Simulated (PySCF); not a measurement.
## Computed properties of diethyl ether (C₄H₁₀O), SMILES CCOCC

C₄H₁₀O, SMILES CCOCC. The structure is a stationary point at PBE0-D3(BJ)/def2-SVP. One conformer was computed; it need not be the lowest. All values are computed for the isolated molecule unless a solvent is named; none is compared with measurement here.

**Structure.** All 39 harmonic modes at PBE0-D3(BJ)/def2-SVP (PySCF) are real, so it is a minimum. With heavy atoms numbered as in [CH3:1][CH2:2][O:3][CH2:4][CH3:5], the shortest bond between them is C2–O3 at 1.400 Å and the longest C4–C5 at 1.519 Å.

**Vibrations.** The strongest infrared lines (harmonic, unscaled, degenerate partners summed) lie at 1234 cm⁻¹ (190 km/mol, C 42 %, O 38 %, H 20 %), 2992 cm⁻¹ (83 km/mol, H 94 %), 1413 cm⁻¹ (52 km/mol, H 73 %, C 26 %). The softest mode is at 54 cm⁻¹ and the zero-point energy is 86.0 kcal/mol.

**Electronic structure.** r2SCAN/def2-TZVP (PySCF) places the frontier levels at -6.03 and 1.26 eV, a gap of 7.29 eV, and gives a dipole moment of 1.07 D and a mean polarisability of 56.7 bohr³. PBE/def2-TZVP (PySCF) at the same geometry gives -5.73 and 0.52 eV, so its gap is 1.04 eV narrower. An orbital gap is neither the optical nor the fundamental gap.

**Excitations.** TDDFT-CAM-B3LYP/def2-SVPD (PySCF) has S1 at 7.24 eV (171 nm, f = 0.017, weak); the most intense of the 10 singlets computed lies at 9.35 eV (f = 0.06). T1 (TDA) is at 7.08 eV. TDDFT-PBE/def2-SVPD (PySCF) puts S1 at 5.94 eV. No vertical singlet excitation falls in the visible range (under 3.1 eV).

**NMR.** GIAO shifts at PBE0/pcSseg-1 (PySCF) (non-relativistic, atoms alike by connectivity averaged): ¹³C from 17.9 to 68.0 ppm against TMS; ¹H from 1.4 to 3.7 ppm against TMS.

**Solvation.** SMD-B3LYP/def2-SVP (PySCF) gives -0.5 kcal/mol in water, -3.1 kcal/mol in ethylethanoate, -2.1 kcal/mol in dimethylsulfoxide (1 M in both phases, gas-phase geometry); of these solvents ethylethanoate holds the molecule best.
